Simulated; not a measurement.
Program: an electronic-structure code.

Input:

```yaml
crystal:
  lattice:
    - [6.64, 0.0, 0.0]
    - [-3.32, 5.750409, 0.0]
    - [0.0, 0.0, 14.15]
  atoms:
    - { symbol: W, position: [0.00272202, 0.0095559, 0.16619147] }
    - { symbol: Se, position: [0.33622681, 0.17714149, 0.2816346] }
    - { symbol: Se, position: [0.335848, 0.17581863, 0.05046376] }
    - { symbol: W, position: [0.00276371, 0.50948767, 0.16615941] }
    - { symbol: Se, position: [0.33616837, 0.67524414, 0.28160977] }
    - { symbol: Se, position: [0.33587034, 0.67631642, 0.05041342] }
    - { symbol: W, position: [0.50224838, 0.00921891, 0.16631407] }
    - { symbol: Se, position: [0.83574192, 0.17606008, 0.28189188] }
    - { symbol: Se, position: [0.83564753, 0.17596056, 0.05071246] }
    - { symbol: W, position: [0.50281552, 0.50957823, 0.16574242] }
    - { symbol: Se, position: [0.83591595, 0.67608871, 0.28171814] }
    - { symbol: Se, position: [0.83656263, 0.67646361, 0.05048719] }
    - { symbol: C, position: [0.3249987, 0.89248898, 0.50063597] }
    - { symbol: H, position: [0.16624543, 0.84604198, 0.46018877] }
    - { symbol: H, position: [0.32720512, 0.73336214, 0.51984689] }
    - { symbol: H, position: [0.47779507, 1.00321753, 0.45665883] }
    - { symbol: H, position: [0.3286238, 0.98736713, 0.56473726] }
basis:
  ecutwfc: 420.0
kpoints:
  mp_grid: { grid: [2, 2, 1] }
hamiltonian:
  xc: lda
scf:
  occupations: { method: gaussian, width: 0.05 }
  lower_state_search: "off"
  max_iter: 78
neb:
  images: 2
  f_tol: 0.05
  max_iterations: 8
  order_check: false
  final_atoms:
    - { symbol: W, position: [0.00281551, 0.0095782, 0.16574242] }
    - { symbol: Se, position: [0.33591594, 0.17608868, 0.28171814] }
    - { symbol: Se, position: [0.33656262, 0.17646358, 0.05048719] }
    - { symbol: W, position: [0.00224837, 0.50921888, 0.16631407] }
    - { symbol: Se, position: [0.33574191, 0.67606005, 0.28189188] }
    - { symbol: Se, position: [0.33564752, 0.67596053, 0.05071246] }
    - { symbol: W, position: [0.5027637, 0.00948764, 0.16615941] }
    - { symbol: Se, position: [0.83616836, 0.17524411, 0.28160977] }
    - { symbol: Se, position: [0.83587033, 0.17631639, 0.05041342] }
    - { symbol: W, position: [0.50272201, 0.50955587, 0.16619147] }
    - { symbol: Se, position: [0.8362268, 0.67714146, 0.2816346] }
    - { symbol: Se, position: [0.83584799, 0.6758186, 0.05046376] }
    - { symbol: C, position: [0.82499869, 1.39248895, 0.50063597] }
    - { symbol: H, position: [0.66624542, 1.34604195, 0.46018877] }
    - { symbol: H, position: [0.82720511, 1.23336211, 0.51984689] }
    - { symbol: H, position: [0.97779506, 1.5032175, 0.45665883] }
```

Command:

```bash
$ dft run input.yaml --threads 2 --pin off --max-ram 5120MiB --backend cpu --events-out ev --progress --plain --runs-dir out
```

What does the program answer?

The program refused the input.

```
Error: invalid value for `neb.final_atoms`: lists 16 atoms but crystal.atoms has 17 — the final endpoint must contain the same atoms in the same order
```

Timing: the LDA path search behind this (17 atoms in its input) lasted 0.04 s of wall time on 2 threads of Intel Xeon Platinum 8488C (Sapphire Rapids). The host was shared with other jobs. The program was a development build.
